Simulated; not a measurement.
Cost against result

Saddle point of CH$_{10}$OSi$_{2}$, singlet (CH₈Si₂ ([CH3][SiH2][SiH3]) + H₂O → Si₂H₆O ([OH][SiH2][SiH3]) + CH₄; bonds formed: Si1–O7, C2–H6; bonds broken: Si1–C2, H6–O7), PBE0-D4/def2-TZVP structure:

```
14
angstrom
Si -0.8549 -0.3450 -0.2646
C 1.0092 -1.1469 0.6514
H -0.9230 -1.6256 -1.0194
H -2.2816 0.1418 -0.4470
Si 0.2316 1.4420 -1.3118
H -0.0649 -0.4804 1.5019
O -1.1385 -0.2335 1.5739
H 1.7199 -0.6583 1.3355
H 1.5057 -1.1427 -0.3188
H 0.9009 -2.1894 0.9639
H 0.0009 2.6683 -0.4883
H 1.7039 1.2719 -1.4608
H -0.3613 1.6925 -2.6553
H -1.4481 0.6055 1.9395
```

Barriers are electronic and count from the start structure reached by relaxing down the imaginary mode.

Basis: as named in each row; cores frozen in the correlated methods. B3LYP uses VWN-RPA correlation. Extrapolation: Hartree–Fock as exp(−7.88 √X), correlation as X^−2.97.

Times are rough, for one single point on 8 threads of a shared host (Arm Neoverse V1).

The estimate by CCSD(T) at an estimated basis limit (MP2 extrapolated from triple and quadruple zeta, plus CCSD(T) − MP2 in triple zeta) is 213.4 kJ/mol.

```
      method       basis  time (s)  barrier (kJ/mol)  method less estimate
          HF      STO-3G   under 1             350.1                 136.7
      PBE-D4      STO-3G   under 1             150.2                 -63.3
       SPW92    def2-SVP   under 1             137.0                 -76.5
      PBE-D4    def2-SVP   under 1             174.6                 -38.8
    B3LYP-D4       6-31G   under 1             216.7                   3.3
     PBE0-D4    def2-SVP   under 1             195.0                 -18.5
       SPW92  def2-TZVPP   under 1             146.6                 -66.8
      PBE-D4  def2-TZVPP         1             181.8                 -31.7
     BLYP-D4  def2-TZVPP         1             198.9                 -14.6
    BHLYP-D4  def2-TZVPP         2             228.7                  15.3
    B3LYP-D4  def2-TZVPP         2             210.2                  -3.2
CAM-B3LYP-D4  def2-TZVPP         2             212.1                  -1.3
     PBE0-D4  def2-TZVPP         2             197.7                 -15.7
     wB97M-V    def2-SVP         3             199.2                 -14.2
     CCSD(T)    def2-SVP         3             231.3                  17.8
   r2SCAN-D4  def2-TZVPP         3             192.1                 -21.3
  r2SCAN0-D4  def2-TZVPP         3             202.9                 -10.5
  RPA on PBE  def2-TZVPP         3             214.9                   1.5
    PBE-QIDH  def2-TZVPP         4             207.6                  -5.8
      B2PLYP  def2-TZVPP         4             214.4                   1.0
     wB97X-V  def2-TZVPP         5             212.0                  -1.4
     wB97M-V  def2-TZVPP         6             204.8                  -8.7
      B97M-V  def2-TZVPP         6             208.6                  -4.9
         MP2  def2-QZVPP        16             206.0                  -7.4
     CCSD(T)  def2-TZVPP        99             215.1                   1.6
```

All methods are single points on the PBE0-D4 structures.

No T1 diagnostic of these runs exceeds 0.013.

Labels in which every atom is bracketed show which atoms are joined, not bond orders.
